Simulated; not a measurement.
Candidate structures and what became of them. C2H7OSi, drawn as C[SiH](C)[O]. Multiplicity 2 throughout.

Atoms are numbered as in this geometry, which each start damages in one way:

```xyz
11

C     -1.3371    -0.5793     0.0561
Si    -0.1433     0.9671    -0.1525
C      1.4481    -0.1804     0.0785
O     -0.2931     2.0100     0.9480
H     -1.0307    -1.4121    -0.5580
H     -1.3627    -0.8558     1.0995
H     -2.3042    -0.2117    -0.2546
H     -0.1721     1.3176    -1.5745
H      1.3872    -0.7101     1.0175
H      2.2708     0.5195     0.0929
H      1.5371    -0.8647    -0.7530
```
Charge 0, spin multiplicity 2.

Level of theory: B3LYP (VWN5)/def2-TZVP, unrestricted as run.

```json
[
 {"": "A", "start": "all coordinates scaled by 0.88", "first stationary point": "minimum", "final structure": "same bonds", "point group": "C1", "ΔE (kcal/mol)": "0.0"},
 {"": "B", "start": "bond C1-Si2 stretched by 1.4 A", "first stationary point": "minimum", "final structure": "same bonds", "point group": "C1", "ΔE (kcal/mol)": "0.0"},
 {"": "C", "start": "bond Si2-C3 stretched by 0.5 A", "first stationary point": "minimum", "final structure": "same bonds", "point group": "C1", "ΔE (kcal/mol)": "0.0"},
 {"": "D", "start": "positions of C1 and O4 exchanged", "first stationary point": "minimum of the loosely bound pieces", "final structure": "complex of C2H5Si + H2O (closest contact C···H 2.4 Å)", "point group": "C1", "ΔE (kcal/mol)": "64.6"}
]
```

ΔE is the electronic energy of the final structure above the lowest one found. Bonds are judged by distance (1.2 times the sum of covalent radii, 1.32 for bridging hydrogen, 1.5 where pieces are held stiffly; atoms across a flat four-ring of two O, N, S or halogen bridges, and doubly bridged s-block atoms, are not joined). These are local relaxations, not a global search.
D: Which piece holds the spin is not read from the run.
D: Distances between the pieces and their soft modes are only loosely converged.
